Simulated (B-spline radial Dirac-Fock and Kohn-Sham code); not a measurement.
# 2s emission of Cm⁵⁺

System: Cm⁵⁺ in the configuration [Rn] 5f5, inside a Watson sphere of charge -5 and radius 2.7 Å (a model of the Madelung potential; inside it an electron's potential energy is raised by 26.7 eV).

The computed values come from a radial finite-basis atomic code: independent-particle rates on relativistic LDA orbitals of the hole state (multipoles up to L = 3, Coulomb Auger matrix elements, transition energies from Dirac-Fock).

| line | multipole | energy (eV) | rate (s⁻¹) | share (%) |
| --- | --- | --- | --- | --- |
| L1-L3 | E1 | 5562.1 | 3.23e+14 | 6.94 |
| L1-M2 | E1 | 18584.4 | 1.65e+15 | 35.5 |
| L1-M3 | E1 | 19684.3 | 1.29e+15 | 27.7 |
| L1-M4 | E2 | 20304.2 | 8.38e+13 | 1.80 |
| L1-M5 | E2 | 20519.2 | 1.24e+14 | 2.67 |
| L1-N2 | E1 | 23022.5 | 4.52e+14 | 9.70 |
| L1-N3 | E1 | 23318.1 | 4.13e+14 | 8.87 |
| L1-N4 | E2 | 23607.3 | 1.45e+13 | 0.312 |
| L1-N5 | E2 | 23660.8 | 2.34e+13 | 0.503 |
| L1-O2 | E1 | 24218.4 | 1.16e+14 | 2.50 |
| L1-O3 | E1 | 24291.3 | 1.09e+14 | 2.34 |
| L1-O4 | E2 | 24405.2 | 2.87e+12 | 0.0617 |
| L1-O5 | E2 | 24416.3 | 4.70e+12 | 0.101 |
| L1-P2 | E1 | 24510.3 | 2.39e+13 | 0.513 |
| L1-P3 | E1 | 24524.9 | 2.20e+13 | 0.472 |

The listed lines hold 100.0 % of the radiative rate. The radiative width is 3.06 eV in the length form and 3.09 eV in the velocity form; the two differ because the transition energies are not eigenvalue differences of the potential that gave the orbitals.
